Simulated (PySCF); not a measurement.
## Shieldings and the share of exact exchange

Molecule: `C=[CH][AlH][Br]`, C₂H₄AlBr.

Bonds (- single, = double, # triple, : aromatic): C1=C2 1.343 Å, C2-Al3 1.932 Å, Al3-Br4 2.258 Å. C1 carries H5, H6; C2 carries H7; Al3 carries H8. H6 is cis to Al3; H5 is trans to Al3.

GIAO shieldings (ppm, equivalent atoms averaged) in PySCF 2.14.0 with density-fitted response routines on the PBE0-D3(BJ)/def2-SVP geometry, basis pcSseg-2, gas phase, non-relativistic:

| functional | exact exchange (%) | σ(C2) | σ(C1) | σ(Al3) | σ(Br4) |
| --- | --- | --- | --- | --- | --- |
| BLYP | 0 | 17.8 | 20.1 | 308.4 | 2453.5 |
| BP86 | 0 | 23.1 | 23.0 | 314.9 | 2468.5 |
| PBE | 0 | 22.4 | 22.8 | 314.5 | 2469.3 |
| B3LYP | 20 | 21.9 | 21.8 | 322.5 | 2529.2 |
| PBE0 | 25 | 27.7 | 25.2 | 333.1 | 2562.5 |
| mPW1PW91 | 25 | 27.3 | 24.6 | 334.3 | 2565.3 |
| HF | 100 | 40.8 | 33.3 | 383.1 | 2735.1 |

(1) Fit each shielding as a line in the percentage of exact exchange.

(2) What does the line predict for BHandHLYP (50 %), and what does the run give?

## Answers

(1) σ(C2) = 21.0 + 0.20 x (rms 2.1 ppm); σ(C1) = 21.6 + 0.11 x (rms 1.2 ppm); σ(Al3) = 312.9 + 0.71 x (rms 3.1 ppm); σ(Br4) = 2474.6 + 2.71 x (rms 14.9 ppm). The functionals also differ in their semilocal parts, which the line can't hold; Hartree–Fock has no correlation at all.

(2) σ(C2): 31.0 predicted, 28.0 computed; σ(C1): 27.1 predicted, 25.3 computed; σ(Al3): 348.4 predicted, 343.4 computed; σ(Br4): 2610.1 predicted, 2618.1 computed ppm.

Timing: 8 timed runs behind this (inputs of 8 atoms) took 14 to 29 s of wall time each (median 22 s), on one thread of Arm Neoverse V1 (where recorded). Among them: HF/pcSseg-2 NMR shielding, 14 s; mPW1PW91/pcSseg-2 NMR shielding, 21 s; BHandHLYP/pcSseg-2 NMR shielding, 21 s; B3LYP/pcSseg-2 NMR shielding, 22 s; PBE/pcSseg-2 NMR shielding, 29 s; BLYP/pcSseg-2 NMR shielding, 29 s. Each time covers all that its run computed. Some hosts were shared with other jobs, which can slow a run.
